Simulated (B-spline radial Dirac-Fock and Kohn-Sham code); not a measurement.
## Auger decay of the 4s hole in At⁷⁺

System: the At⁷⁺ ion, 1s2 2s2 2p6 3s2 3p6 3d10 4s2 4p6 4d10 4f14 5s2 5p6 5d10.

Input of the calculation (task.json; shells as n, l, electrons):

```json
{"items": [{
  "Z": 85,
  "q": 7,
  "cfg": [[1, 0, 2], [2, 0, 2], [2, 1, 6], [3, 0, 2], [3, 1, 6], [3, 2, 10], [4, 0, 2], [4, 1, 6], [4, 2, 10], [4, 3, 14], [5, 0, 2], [5, 1, 6], [5, 2, 10]],
  "A": 210,
  "rrms": 5.5391,
  "do": ["binding", "quiet", "decay"],
  "holes": ["K", "L1", "L2", "L3", "M1", "M2", "M3", "M4", "M5", "N1", "N2", "N3", "N4", "N5", "N6", "N7"]
}]}
```

Command: `python xray_run.py task.json out`

Method: one-electron (LDA, Dirac) transition rates at Dirac-Fock energies. Computed with a radial B-spline solver. Kinetic energies are configuration averages from the vacuum level; the two-hole energies are estimated from single-hole states.

| transition | kinetic energy (eV) | width (meV) | share (%) |
| --- | --- | --- | --- |
| N1-N3O2 | 17.85 | 1010 | 12.1 |
| N1-N3O3 | 49.79 | 1050 | 12.6 |
| N1-N3O4 | 129.7 | 909 | 10.9 |
| N1-N3O5 | 134.3 | 1140 | 13.7 |
| N1-N4O1 | 192.1 | 308 | 3.7 |
| N1-N5N7 | 208.4 | 131 | 1.6 |
| N1-N5O1 | 219.6 | 432 | 5.2 |
| N1-N5O2 | 272.2 | 172 | 2.1 |
| N1-N5O3 | 303.9 | 145 | 1.7 |
| N1-N6N6 | 498.5 | 159 | 1.9 |
| N1-N6N7 | 504.0 | 309 | 3.7 |
| N1-N7N7 | 511.1 | 262 | 3.1 |
| N1-N6O1 | 517.9 | 355 | 4.3 |
| N1-N7O1 | 524.2 | 462 | 5.5 |
| N1-N6O3 | 602.0 | 194 | 2.3 |
| N1-N7O3 | 608.4 | 209 | 2.5 |

Coster-Kronig rates are the weakest part of this model and often come out 1.5 to 2.5 times too large. The listed channels hold 87 % of the non-radiative rate. Summed by principal shells, of 8.36 eV in all: NNO 83.1 %, NNN 13.7 %, NOO 3.2 %.
